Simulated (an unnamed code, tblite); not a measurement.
Removing and adding an electron: Cu(CO)I (CuCIO). The state is a singlet with charge 0. Geometry: PBE0-D4/def2-SVP. The unnamed code, gas phase; energy differences of separate SCF runs; the oxidised species was run as a doublet alone; the reduced species was run as a doublet alone.

```xyz
4

Cu    0.1867   -0.0347    0.5685
C    -0.3923    0.0781   -1.1632
O    -0.7488    0.1465   -2.2324
I     0.9544   -0.1899    2.8271
```

In the def2 sets I takes a core potential; there is no spin–orbit coupling. The xTB rows come from tblite. HOMO above LUMO, or a gap near zero within one spin, warns that the state may not be the lowest or that an electron is smeared out.

```json
{"level": "GFN1-xTB", "−HOMO (eV)": "11.38", "vertical IE (eV)": "14.42", "−LUMO (eV)": "8.90", "vertical EA (eV)": "5.29", "HOMO–LUMO gap (eV)": "2.48", "IE − EA (eV)": "9.12", "remarks": "–"}
{"level": "GFN2-xTB", "−HOMO (eV)": "11.03", "vertical IE (eV)": "14.27", "−LUMO (eV)": "9.24", "vertical EA (eV)": "5.20", "HOMO–LUMO gap (eV)": "1.79", "IE − EA (eV)": "9.07", "remarks": "–"}
{"level": "PBE-D4/def2-TZVPD", "−HOMO (eV)": "6.08", "vertical IE (eV)": "–", "−LUMO (eV)": "3.52", "vertical EA (eV)": "0.62", "HOMO–LUMO gap (eV)": "2.56", "IE − EA (eV)": "–", "remarks": "HOMO above zero (-1 doublet)"}
{"level": "PBE0-D4/def2-TZVP", "−HOMO (eV)": "6.92", "vertical IE (eV)": "9.02", "−LUMO (eV)": "2.62", "vertical EA (eV)": "–", "HOMO–LUMO gap (eV)": "4.30", "IE − EA (eV)": "–", "remarks": "–"}
```

Task: Estimate the rows for PBE-D4/def2-TZVP, r2SCAN-D4/def2-TZVP, r2SCAN-D4/def2-TZVPD, PBE0-D4/def2-TZVPD.

Result: 
```tsv
level	−HOMO (eV)	vertical IE (eV)	−LUMO (eV)	vertical EA (eV)	HOMO–LUMO gap (eV)	IE − EA (eV)	remarks
PBE-D4/def2-TZVP	6.03	9.06	3.46	–	2.57	–	gap within one spin near zero (+1 doublet)
r2SCAN-D4/def2-TZVP	6.26	9.11	3.35	–	2.91	–	–
r2SCAN-D4/def2-TZVPD	6.29	–	3.40	0.68	2.90	–	HOMO above zero (-1 doublet)
PBE0-D4/def2-TZVPD	6.96	–	2.69	0.72	4.27	–	HOMO above zero (-1 doublet)
```

   A HOMO above zero means that the electron is unbound at that level or that self-interaction error raises the level; the energy of removing that electron tells which. Raw xTB energy differences between charge states are shifted by several eV; the methods need an empirical correction for them.

Wall times with 4 atoms in the input: PBE-D4/def2-TZVP single point in the unnamed code (2 runs), 1.3 to 11 s each on 4 threads; PBE0-D4/def2-TZVP single point in the unnamed code (2 runs), 1.7 to 13 s each on 4 threads; PBE-D4/def2-TZVPD single point in the unnamed code (2 runs), 1.5 to 16 s each on 4 threads; PBE0-D4/def2-TZVPD single point in the unnamed code (2 runs), 2.6 to 18 s each on 4 threads; r2SCAN-D4/def2-TZVPD single point in the unnamed code (2 runs), 2.8 to 26 s each on 4 threads; r2SCAN-D4/def2-TZVP single point in the unnamed code (2 runs), 2.2 to 43 s each on 4 threads. They ran on AMD EPYC 7B13. The hosts were shared, and the unnamed code was a development build.
